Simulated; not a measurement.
Nudged elastic band run: C3H7GaO

Input file:

```yaml
crystal:
  periodic: [false, false, false]
  atoms:
    - { symbol: C, position_ang: [-1.544308, -0.609531, 1.080562] }
    - { symbol: C, position_ang: [-0.331233, -0.366542, 0.230999] }
    - { symbol: O, position_ang: [0.204147, -1.535923, -0.187607] }
    - { symbol: C, position_ang: [0.175591, 0.870592, -0.086451] }
    - { symbol: Ga, position_ang: [1.738314, 1.088245, -1.187741] }
    - { symbol: H, position_ang: [-1.275274, -1.243442, 1.951099] }
    - { symbol: H, position_ang: [-2.3055, -1.174297, 0.502709] }
    - { symbol: H, position_ang: [-1.987037, 0.336016, 1.439558] }
    - { symbol: H, position_ang: [0.994825, -1.328045, -0.739253] }
    - { symbol: H, position_ang: [-0.369565, 1.732971, 0.32872] }
    - { symbol: H, position_ang: [2.383537, 2.458877, -1.604826] }
    - { symbol: H, position_ang: [2.393402, -0.284121, -1.69377] }
basis:
  gaussian: { orbitals: def2-SVP }
hamiltonian:
  xc: pbe
  dispersion: d4
neb:
  order_check: false
  images: 7
  f_tol: 0.03
  max_iterations: 60
  final_atoms:
    - { symbol: C, position_ang: [-1.2446358, -0.26504368, 0.88385555] }
    - { symbol: C, position_ang: [-0.12204214, -0.82663489, 0.06328491] }
    - { symbol: O, position_ang: [-0.18019378, -2.184933, 0.05208676] }
    - { symbol: C, position_ang: [0.84362506, -0.11409225, -0.59696937] }
    - { symbol: Ga, position_ang: [1.02768206, 1.80698041, -0.65495147] }
    - { symbol: H, position_ang: [-1.18946394, -0.66033534, 1.9192624] }
    - { symbol: H, position_ang: [-2.21838517, -0.59797245, 0.46856744] }
    - { symbol: H, position_ang: [-1.2177221, 0.83803973, 0.91195157] }
    - { symbol: H, position_ang: [0.56540543, -2.50995515, -0.49140824] }
    - { symbol: H, position_ang: [1.58766248, -0.72215329, -1.15056805] }
    - { symbol: H, position_ang: [2.21776136, 2.43684849, -1.4839087] }
    - { symbol: H, position_ang: [0.00720554, 2.74405141, 0.11279618] }
  initial_path:
    images:
      - { positions_ang: [[-1.544308, -0.609531, 1.080562], [-0.331233, -0.366542, 0.230999], [0.204147, -1.535923, -0.187607], [0.175591, 0.870592, -0.086451], [1.738314, 1.088245, -1.187741], [-1.275274, -1.243442, 1.951099], [-2.3055, -1.174297, 0.502709], [-1.987037, 0.336016, 1.439558], [0.994825, -1.328045, -0.739253], [-0.369565, 1.732971, 0.32872], [2.383537, 2.458877, -1.604826], [2.393402, -0.284121, -1.69377]] }
      - { positions_ang: [[-1.52099232, -0.62098983, 0.95332149], [-0.25182802, -0.37643907, 0.29360495], [0.35703021, -1.50330338, 0.08765056], [0.27278279, 0.83749273, -0.05741671], [1.57343248, 1.13296704, -1.34240251], [-1.38663471, -1.33011039, 1.70723657], [-2.20435602, -1.01886497, 0.26157364], [-1.97004601, 0.29910586, 1.37868754], [1.20422719, -1.3188907, -0.31562475], [-0.09722758, 1.68384611, 0.44801674], [2.34092237, 1.99111007, -1.59638292], [1.75958863, 0.16887653, -1.78426562]] }
      - { positions_ang: [[-1.49767665, -0.63244866, 0.82608098], [-0.17242305, -0.38633613, 0.35621091], [0.50991342, -1.47068376, 0.36290812], [0.36997458, 0.80439345, -0.02838241], [1.40855096, 1.17768908, -1.49706401], [-1.49799541, -1.41677879, 1.46337414], [-2.10321205, -0.86343293, 0.02043828], [-1.95305501, 0.26219572, 1.31781708], [1.41362938, -1.3097364, 0.10800351], [0.17510984, 1.63472122, 0.56731348], [2.29830773, 1.52334314, -1.58793983], [1.12577527, 0.62187406, -1.87476124]] }
      - { positions_ang: [[-1.47436097, -0.6439075, 0.69884048], [-0.09301807, -0.3962332, 0.41881686], [0.66279662, -1.43806415, 0.63816568], [0.46716636, 0.77129418, 0.00065188], [1.24366944, 1.22241111, -1.65172552], [-1.60935612, -1.50344718, 1.21951171], [-2.00206807, -0.7080009, -0.22069708], [-1.93606402, 0.22528558, 1.25694663], [1.62303156, -1.3005821, 0.53163176], [0.44744725, 1.58559633, 0.68661023], [2.2556931, 1.05557621, -1.57949675], [0.4919619, 1.0748716, -1.96525686]] }
      - { positions_ang: [[-1.45104529, -0.65536633, 0.57159997], [-0.01361309, -0.40613027, 0.48142281], [0.81567983, -1.40544453, 0.91342324], [0.56435815, 0.7381949, 0.02968617], [1.07878792, 1.26713315, -1.80638703], [-1.72071682, -1.59011558, 0.97564927], [-1.90092409, -0.55256886, -0.46183244], [-1.91907302, 0.18837545, 1.19607617], [1.83243375, -1.2914278, 0.95526001], [0.71978467, 1.53647145, 0.80590697], [2.21307846, 0.58780928, -1.57105367], [-0.14185147, 1.52786913, -2.05575248]] }
      - { positions_ang: [[-1.39944292, -0.55778566, 0.64966386], [-0.04072035, -0.51125642, 0.37688834], [0.56671143, -1.60031665, 0.69808912], [0.63417488, 0.52512312, -0.12697771], [1.06601145, 1.40209497, -1.51852814], [-1.5879036, -1.35767052, 1.21155256], [-1.98028936, -0.56391976, -0.22923247], [-1.74373529, 0.35079152, 1.12504502], [1.51567667, -1.59605963, 0.59359295], [0.93675412, 0.97181526, 0.31678821], [2.21424918, 1.05006909, -1.54926743], [-0.10458722, 1.8319147, -1.51361531]] }
      - { positions_ang: [[-1.34784055, -0.460205, 0.72772776], [-0.06782762, -0.61638258, 0.27235386], [0.31774302, -1.79518877, 0.482755], [0.7039916, 0.31205133, -0.2836416], [1.05323499, 1.53705678, -1.23066925], [-1.45509038, -1.12522546, 1.44745584], [-2.05965463, -0.57527065, 0.0033675], [-1.56839756, 0.51320759, 1.05401387], [1.19891959, -1.90069147, 0.23192589], [1.15372358, 0.40715908, -0.17233054], [2.21541991, 1.51232889, -1.52748118], [-0.06732296, 2.13596027, -0.97147815]] }
      - { positions_ang: [[-1.29623817, -0.36262434, 0.80579166], [-0.09493488, -0.72150873, 0.16781939], [0.06877462, -1.99006089, 0.26742088], [0.77380833, 0.09897954, -0.44030548], [1.04045852, 1.67201859, -0.94281036], [-1.32227716, -0.8927804, 1.68335912], [-2.1390199, -0.58662155, 0.23596747], [-1.39305983, 0.67562366, 0.98298272], [0.88216251, -2.20532331, -0.12974118], [1.37069303, -0.1574971, -0.6614493], [2.21659063, 1.97458869, -1.50569494], [-0.03005871, 2.44000584, -0.42934098]] }
      - { positions_ang: [[-1.2446358, -0.26504368, 0.88385555], [-0.12204214, -0.82663489, 0.06328491], [-0.18019378, -2.184933, 0.05208676], [0.84362506, -0.11409225, -0.59696937], [1.02768206, 1.80698041, -0.65495147], [-1.18946394, -0.66033534, 1.9192624], [-2.21838517, -0.59797245, 0.46856744], [-1.2177221, 0.83803973, 0.91195157], [0.56540543, -2.50995515, -0.49140824], [1.58766248, -0.72215329, -1.15056805], [2.21776136, 2.43684849, -1.4839087], [0.00720554, 2.74405141, 0.11279618]] }
```

Command:

```bash
$ dft run input.yaml --threads 2 --pin off --max-ram 3072MiB --backend cpu --events-out ev --progress --plain --runs-dir out
```

Output, in part (warnings, iteration lines, the closing report on the highest movable image, with atoms numbered from 0):

```
NEB end point (image 0): max|allowed force component| = 4.041e-3 eV/Å (the criterion of neb.relax_end_points is 1.000e-2)
NEB end point (image 8): max|allowed force component| = 5.009e-3 eV/Å (the criterion of neb.relax_end_points is 1.000e-2)
NEB iter   1: max|band force component| = 1.872e2 eV/Å  barrier→ = 39.1585 eV  barrier← = 39.1057 eV  Δτ_max = 0.1997 Å  (420 SCF iters)
NEB iter   2: max|band force component| = 3.562e1 eV/Å  barrier→ = 14.1541 eV  barrier← = 14.1013 eV  Δτ_max = 0.1960 Å  (266 SCF iters)
NEB iter   3: max|band force component| = 2.156e1 eV/Å  barrier→ = 7.0585 eV  barrier← = 7.0057 eV  Δτ_max = 0.1960 Å  (258 SCF iters)
NEB iter   4: max|band force component| = 1.028e1 eV/Å  barrier→ = 2.9427 eV  barrier← = 2.8900 eV  Δτ_max = 0.2000 Å  (253 SCF iters)
NEB iter   5: max|band force component| = 4.633e0 eV/Å  barrier→ = 2.0257 eV  barrier← = 1.9729 eV  Δτ_max = 0.1973 Å  (234 SCF iters)
NEB iter   6: max|band force component| = 2.379e0 eV/Å  barrier→ = 1.7804 eV  barrier← = 1.7276 eV  Δτ_max = 0.1991 Å  (227 SCF iters)
NEB iter   7: max|band force component| = 1.574e0 eV/Å  barrier→ = 1.6887 eV  barrier← = 1.6359 eV  Δτ_max = 0.2000 Å  (209 SCF iters)
NEB iter   8: max|band force component| = 7.825e-1 eV/Å  barrier→ = 1.4808 eV  barrier← = 1.4280 eV  Δτ_max = 0.2000 Å  (218 SCF iters)
NEB iter   9: max|band force component| = 5.156e-1 eV/Å  barrier→ = 1.3561 eV  barrier← = 1.3033 eV  Δτ_max = 0.1988 Å  (216 SCF iters)
NEB iter  10: max|band force component| = 5.193e-1 eV/Å  barrier→ = 1.2858 eV  barrier← = 1.2330 eV  CI = image 5  Δτ_max = 0.2000 Å  (207 SCF iters)
NEB iter  11: max|band force component| = 4.437e-1 eV/Å  barrier→ = 1.1871 eV  barrier← = 1.1343 eV  CI = image 5  Δτ_max = 0.1995 Å  (211 SCF iters)
NEB iter  12: max|band force component| = 6.603e-1 eV/Å  barrier→ = 1.1046 eV  barrier← = 1.0519 eV  CI = image 5  Δτ_max = 0.1000 Å  (218 SCF iters)
NEB iter  13: max|band force component| = 5.445e-1 eV/Å  barrier→ = 1.0794 eV  barrier← = 1.0266 eV  CI = image 5  Δτ_max = 0.0998 Å  (213 SCF iters)
NEB iter  14: max|band force component| = 5.532e-1 eV/Å  barrier→ = 1.0889 eV  barrier← = 1.0361 eV  CI = image 5  Δτ_max = 0.1989 Å  (215 SCF iters)
NEB iter  15: max|band force component| = 6.617e-1 eV/Å  barrier→ = 1.3002 eV  barrier← = 1.2474 eV  CI = image 5  Δτ_max = 0.2000 Å  (214 SCF iters)
NEB iter  16: max|band force component| = 5.947e-1 eV/Å  barrier→ = 1.6015 eV  barrier← = 1.5487 eV  CI = image 5  Δτ_max = 0.1002 Å  (218 SCF iters)
NEB iter  17: max|band force component| = 5.445e-1 eV/Å  barrier→ = 1.6446 eV  barrier← = 1.5918 eV  CI = image 5  Δτ_max = 0.1003 Å  (220 SCF iters)
NEB iter  18: max|band force component| = 2.399e-1 eV/Å  barrier→ = 1.6414 eV  barrier← = 1.5886 eV  CI = image 5  Δτ_max = 0.2000 Å  (212 SCF iters)
NEB iter  19: max|band force component| = 3.882e-1 eV/Å  barrier→ = 1.6371 eV  barrier← = 1.5843 eV  CI = image 5  Δτ_max = 0.0997 Å  (214 SCF iters)
NEB iter  20: max|band force component| = 3.250e-1 eV/Å  barrier→ = 1.6326 eV  barrier← = 1.5798 eV  CI = image 5  Δτ_max = 0.1007 Å  (215 SCF iters)
NEB iter  21: max|band force component| = 2.592e-1 eV/Å  barrier→ = 1.6270 eV  barrier← = 1.5743 eV  CI = image 5  Δτ_max = 0.1000 Å  (212 SCF iters)
NEB iter  22: max|band force component| = 2.580e-1 eV/Å  barrier→ = 1.6203 eV  barrier← = 1.5675 eV  CI = image 5  Δτ_max = 0.0996 Å  (211 SCF iters)
NEB iter  23: max|band force component| = 2.252e-1 eV/Å  barrier→ = 1.6116 eV  barrier← = 1.5588 eV  CI = image 5  Δτ_max = 0.0996 Å  (209 SCF iters)
NEB iter  24: max|band force component| = 1.910e-1 eV/Å  barrier→ = 1.6033 eV  barrier← = 1.5505 eV  CI = image 5  Δτ_max = 0.1978 Å  (213 SCF iters)
NEB iter  25: max|band force component| = 1.490e-1 eV/Å  barrier→ = 1.5938 eV  barrier← = 1.5410 eV  CI = image 5  Δτ_max = 0.1972 Å  (209 SCF iters)
NEB iter  26: max|band force component| = 2.882e-1 eV/Å  barrier→ = 1.5883 eV  barrier← = 1.5355 eV  CI = image 5  Δτ_max = 0.0996 Å  (208 SCF iters)
NEB iter  27: max|band force component| = 3.381e-1 eV/Å  barrier→ = 1.5858 eV  barrier← = 1.5330 eV  CI = image 5  Δτ_max = 0.0501 Å  (214 SCF iters)
NEB iter  28: max|band force component| = 2.286e-1 eV/Å  barrier→ = 1.5845 eV  barrier← = 1.5317 eV  CI = image 5  Δτ_max = 0.0500 Å  (217 SCF iters)
NEB iter  29: max|band force component| = 1.032e-1 eV/Å  barrier→ = 1.5839 eV  barrier← = 1.5312 eV  CI = image 5  Δτ_max = 0.0662 Å  (219 SCF iters)
NEB iter  30: max|band force component| = 1.733e-1 eV/Å  barrier→ = 1.5839 eV  barrier← = 1.5311 eV  CI = image 5  Δτ_max = 0.0331 Å  (220 SCF iters)
NEB iter  31: max|band force component| = 1.054e-1 eV/Å  barrier→ = 1.5835 eV  barrier← = 1.5307 eV  CI = image 5  Δτ_max = 0.0311 Å  (214 SCF iters)
NEB iter  32: max|band force component| = 5.518e-2 eV/Å  barrier→ = 1.5835 eV  barrier← = 1.5307 eV  CI = image 5  Δτ_max = 0.0206 Å  (198 SCF iters)
NEB iter  33: max|band force component| = 2.742e-2 eV/Å  barrier→ = 1.5834 eV  barrier← = 1.5306 eV  CI = image 5  Δτ_max = 0.0000 Å  (413 SCF iters)
Total energy: -57622.96645500 eV, -2117.6049589718 hartree
Atom 0 at    -1.475134    -0.421317     0.766061 Å, force    -0.000508     0.000643     0.001752 eV/Å
Atom 1 at    -0.005625    -0.573488     0.525418 Å, force     0.003896    -0.003145    -0.000284 eV/Å
Atom 2 at     0.354003    -1.852773     0.439330 Å, force    -0.002280    -0.001187     0.000233 eV/Å
Atom 3 at     0.911298     0.451818     0.290939 Å, force    -0.005083     0.005612    -0.002876 eV/Å
Atom 4 at     0.974547     1.231163    -1.444526 Å, force     0.002229    -0.002316     0.000546 eV/Å
Atom 5 at    -1.967861    -1.364565     1.069514 Å, force     0.000612     0.000631    -0.000214 eV/Å
Atom 6 at    -1.924486    -0.066681    -0.187204 Å, force    -0.000110     0.000465     0.000195 eV/Å
Atom 7 at    -1.651559     0.383974     1.504102 Å, force     0.000071    -0.001051    -0.000194 eV/Å
Atom 8 at     1.321014    -1.803177     0.219945 Å, force     0.001003     0.001473    -0.000188 eV/Å
Atom 9 at     1.497745     0.956559     1.073113 Å, force     0.000008    -0.001418     0.000437 eV/Å
Atom 10 at     2.027293     2.379166    -1.675405 Å, force     0.000221    -0.000195     0.000279 eV/Å
Atom 11 at     0.015663     0.624121    -2.547288 Å, force    -0.000061     0.000488     0.000315 eV/Å
Dipole moment:    -0.263478    -0.386338     0.446287 e Å
```

The run converged. Neighbouring images differ by up to 1.3 eV, so the band resolves the path poorly. A vibrational analysis at the climbing image gives one clearly imaginary mode, 822i cm⁻¹: a first-order saddle point.

Final band (atoms are numbered from 1 in the order of the input):

```tsv
image	path coordinate (Å)	energy (kcal/mol)	dihedral O3–C2–C4–Ga5 (°)
0	0.00	0.0	0
1	0.89	1.6	18
2	1.77	5.8	38
3	2.66	11.7	56
4	3.55	20.7	75
5	4.43	36.5	96
6	6.28	6.9	147
7	8.12	3.0	-175
8	9.96	1.2	180
```

The run took 10 min on 2 threads of Arm Neoverse V1, on a shared host, peak memory 0.17 GiB.
